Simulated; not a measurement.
La+, 56 electrons, occupied as [Xe] 5d2.

Method: Dirac Kohn-Sham, RPBE, spin-unpolarised, spherical densities, point nucleus; open shells fill j = l - 1/2 first; computed with a radial shooting solver on a logarithmic mesh with Libxc functionals.

Energy parts (Ry):
part                       energy
total                 -16995.3336
kinetic                18189.2549
electron-nucleus      -41333.5707
Hartree                 6557.4581
exchange-correlation    -408.4759

Orbitals (lengths in bohr, moments of r in powers of bohr; <r^-3> diverges for s and p1/2; r(90%) holds 90 % of the orbital's charge):
| orbital | occ. | eigenvalue (Ry) | <r^4> | r(90%) | <r^-3> | <r^2> |
|---|---|---|---|---|---|---|
| 1s1/2 | 2 | -2846.251 | 1.917e-06 | 0.0452 | - | 0.0008535 |
| 2s1/2 | 2 | -453.1270 | 0.0003176 | 0.166 | - | 0.01356 |
| 2p1/2 | 2 | -427.2954 | 0.0002005 | 0.148 | - | 0.009961 |
| 2p3/2 | 4 | -396.9335 | 0.0002481 | 0.156 | 6681 | 0.01123 |
| 3s1/2 | 2 | -97.12871 | 0.01307 | 0.419 | - | 0.09280 |
| 3p1/2 | 2 | -86.25102 | 0.01223 | 0.413 | - | 0.08767 |
| 3p3/2 | 4 | -80.33248 | 0.01437 | 0.430 | 1336 | 0.09530 |
| 3d3/2 | 4 | -61.30877 | 0.01113 | 0.404 | 218.0 | 0.07844 |
| 3d5/2 | 6 | -60.04274 | 0.01171 | 0.409 | 199.0 | 0.08062 |
| 4s1/2 | 2 | -19.82868 | 0.3390 | 0.939 | - | 0.4828 |
| 4p1/2 | 2 | -15.82688 | 0.4006 | 0.981 | - | 0.5175 |
| 4p3/2 | 4 | -14.56943 | 0.4678 | 1.02 | 284.9 | 0.5592 |
| 4d3/2 | 4 | -8.01392 | 0.7389 | 1.14 | 38.36 | 0.6732 |
| 4d5/2 | 6 | -7.79551 | 0.7768 | 1.16 | 34.71 | 0.6902 |
| 5s1/2 | 2 | -3.12404 | 11.15 | 2.25 | - | 2.753 |
| 5p1/2 | 2 | -2.05012 | 18.89 | 2.57 | - | 3.512 |
| 5p3/2 | 4 | -1.87015 | 22.67 | 2.69 | 40.41 | 3.841 |
| 4f5/2 | 0 | -0.59308 | 11.28 | 2.08 | 3.664 | 1.902 |
| 4f7/2 | 0 | -0.57307 | 12.05 | 2.11 | 3.562 | 1.953 |
| 6s1/2 | 0 | -0.54064 | 626.2 | 6.20 | - | 20.48 |
| 5d3/2 | 2 | -0.52602 | 181.9 | 4.53 | 2.533 | 9.848 |
| 5d5/2 | 0 | -0.51194 | 196.6 | 4.62 | 2.252 | 10.24 |

The highest occupied level is 5d3/2 at -7.157 eV. The configuration is held as typed, so some empty levels lie below it. Summed over all electrons, <r^2> = 60.29 bohr^2, which gives a Langevin (diamagnetic) susceptibility term of -47.8 x 10^-6 cm^3/mol. For comparison, the ionisation energy in NIST's Atomic Spectra Database is 11.185 eV (measured). In exact Kohn-Sham theory the highest level is minus the ionisation energy, but local and semilocal functionals leave it too shallow, through self-interaction and a potential that decays too fast; potentials with the right tail come closer. The density falls to 0.001 e/bohr^3 at r = 4.39 bohr.

Beside tabulated values, note that spin-unpolarised runs miss the spin-polarisation part of the exchange energy of open shells.

Run time: the calculation behind this needed 0.21 s (wall time) on one thread (processor not recorded).
